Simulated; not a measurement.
Reaction (substitution at a C–C bond): `B/C=C/C` + `O[SiH2][GeH3]` → `CO[SiH2][GeH3]` + `BC=C`

Program: an electronic-structure code. Geometries: PBE0-D4/def2-TZVP. ΔE: electronic, gas phase. CCSD(T)/CBS is the MP2 limit (def2-TZVPP, def2-QZVPP) plus CCSD(T) − MP2 in def2-TZVPP, frozen cores. Functionals use def2-TZVPP. B3LYP here is the variant with VWN-RPA as its local correlation; programs differ in this. HSE06 is defined as in plane-wave codes. For Ge outer-core shells are correlated without core-valence functions, which leaves a few kJ/mol of doubt a bond. Scalar relativity is left out up to krypton. One conformer a species, not always the lowest.

| level | ΔE (kJ/mol) | difference from CCSD(T)/CBS |
| --- | --- | --- |
| LDA (SPW92) | 82.4 | 9.3 |
| PBE-D4 | 75.1 | 2.0 |
| revPBE-D4 | 73.0 | -0.1 |
| BLYP-D4 | 66.4 | -6.7 |
| B97M-V | 76.6 | 3.5 |
| PBE0-D4 | 76.2 | 3.1 |
| B3LYP-D4 | 68.4 | -4.7 |
| r2SCAN0-D4 | 76.9 | 3.8 |
| HSE06-D4 | 76.3 | 3.2 |
| BHLYP-D4 | 68.2 | -4.9 |
| CAM-B3LYP-D4 | 69.4 | -3.7 |
| ωB97X-V | 69.8 | -3.3 |
| ωB97M-V | 72.4 | -0.7 |
| B2PLYP | 72.1 | -1.0 |
| PBE-QIDH | 78.0 | 4.9 |
| PBE | 76.5 | 3.4 |
| revPBE | 74.9 | 1.8 |
| BLYP | 69.0 | -4.1 |
| r2SCAN | 76.4 | 3.3 |
| PBE0 | 77.6 | 4.5 |
| B3LYP | 70.7 | -2.4 |
| r2SCANh | 76.9 | 3.8 |
| r2SCAN0 | 77.4 | 4.3 |
| HSE06 | 77.6 | 4.5 |
| BHLYP | 70.5 | -2.6 |
| CAM-B3LYP | 70.9 | -2.2 |
| RPA@PBE/def2-TZVPP | 62.6 | -10.5 |
| HF/def2-SVP | 58.7 | -14.4 |
| MP2/def2-SVP | 71.2 | -1.9 |
| CCSD/def2-SVP | 62.8 | -10.3 |
| CCSD(T)/def2-SVP | 62.8 | -10.3 |
| HF/def2-TZVPP | 64.5 | -8.6 |
| MP2/def2-TZVPP | 77.8 | 4.7 |
| SCS-MP2/def2-TZVPP | 71.4 | -1.7 |
| CCSD/def2-TZVPP | 70.3 | -2.8 |
| HF/def2-QZVPP | 64.3 | -8.8 |
| MP2/def2-QZVPP | 79.1 | 6.0 |
| HF/CBS(def2) | 64.3 | -8.8 |
| MP2/CBS(def2) | 80.2 | 7.1 |
| CCSD/CBS(def2) | 72.7 | -0.4 |
| CCSD(T)/CBS | 73.1 | 0 |

Largest T1 diagnostic among the species: 0.012.

At CCSD(T), def2-SVP lies −10.3 kJ/mol from the extrapolated value and def2-TZVPP −2.4 kJ/mol. In def2-TZVPP, CCSD(T) changes the Hartree–Fock value by +6.2 kJ/mol (the triples alone add +0.3 kJ/mol) and MP2 changes it by +13.3 kJ/mol. Leaving LDA and LC-ωPBE aside and taking each functional with its dispersion term where it has one, the values spread over 11.6 kJ/mol, from BLYP-D4 to PBE-QIDH. LDA lies +5.8 kJ/mol from PBE without D4.

CCSD(T)/CBS has its own doubt, a few kJ/mol and more with outer-core shells, so smaller differences from it don't rank the levels.

Wall times of runs on species here (8 to 12 atoms): HSE06-D4/def2-TZVPP single point, 1.6 s on 2 threads; PBE-D4/def2-TZVPP single point (4 runs), 2 to 4.6 s each on 2 to 4 threads; CAM-B3LYP-D4/def2-TZVPP single point (4 runs), 2 to 7.5 s each on 2 to 4 threads; CCSD(T)/def2-SVP single point (4 runs), 1 to 8.5 s each on 2 to 4 threads; MP2/def2-QZVPP single point (4 runs), 17 to 38 s each on 2 to 4 threads; PBE0-D4/def2-TZVP vibrational analysis (4 runs), 58 s to 3.3 min each on 2 to 4 threads. They ran on Arm Neoverse V1 or Arm Neoverse V2 (where recorded). Some hosts were shared with other jobs. The program was a development build.
